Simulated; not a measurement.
Results of a calculation; reference values are marked as such.
Removal energies from the plutonium ion Pu+, [Rn] 5f6 7s1, by Delta-SCF beside the eigenvalue of the level emptied. Level of theory: scalar-relativistic Kohn-Sham, PBEsol, spin-polarised, spherical densities, finite nucleus; Fermi nuclear charge, rms radius of each element as measured or else 0.836 A^(1/3) + 0.57 fm (a radial shooting solver on a logarithmic mesh with Libxc functionals). Open shells are filled with parallel spins first.

| removed from | final configuration | Delta-SCF (eV) | -eigenvalue (eV) |
|---|---|---|---|
| 7s | [Rn] 5f6 | 12.035 | 9.398 |
| 5f | [Rn] 5f5 7s1 | 15.145 | 9.183 |
| 6p | [Hg] 5f6 6p5 7s1 | 31.774 | 26.907 |
| 6s | [Xe] 4f14 5d10 5f6 6s1 6p6 7s1 | 58.480 | 53.001 |

Time and hardware: 5 timed runs behind this took 0.35 to 0.39 s of wall time each (median 0.37 s), on one thread (processor not recorded).
